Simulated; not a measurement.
Polarisabilities and homonuclear dispersion coefficients (atomic units). Method: scalar-relativistic Kohn-Sham, exchange-only LDA, spin-polarised, spherical densities, finite nucleus; open shells are filled with parallel spins first (spin-orbit coupling, left out, can overturn this in heavy ions); Fermi nuclear charge, rms radius of each element as measured or else 0.836 A^(1/3) + 0.57 fm; computed with a radial shooting solver on a logarithmic mesh with Libxc functionals. Response by self-consistent Sternheimer equations with the Hartree and adiabatic exchange-only LDA kernel, the relativistic mass of each level held fixed and spin-orbit coupling left out. For heavy and open-shell atoms this level of theory can miss by tens of per cent. "Uncoupled" leaves out the induced potential. Quadrupole and octupole values are given only where no p, d or f shell is open.

species  configuration  alpha1 (bohr^3)  alpha1, uncoupled  alpha2 (bohr^5)  alpha3 (bohr^7)     C6      C8  recommended alpha1
Zn2+         [Ar] 3d10            3.143              4.061            11.30            42.32  8.552   108.7                   -
Li            [He] 2s1            152.4              184.1             2090            64000   1260  110800  164.113 +/- 0.0005
Os3+     [Xe] 4f14 5d5            7.437              11.00                -                -  41.92       -                   -
Bk        [Rn] 5f9 7s2            140.1              283.4                -                -   2096       -          125 +/- 25
Ar3+      [Ne] 3s2 3p3            3.625              5.965                -                -  9.879       -                   -
H                  1s1            6.436              6.350            30.45            361.5  10.67   279.5   4.50711 +/- 3e-05

Recommended values: Schwerdtfeger and Nagle, table of static dipole polarisabilities (2023 update), measured or computed.

Timing: 6 timed runs behind this took 0.07 to 4.1 s of wall time each (median 1.1 s), on one thread (processor not recorded).
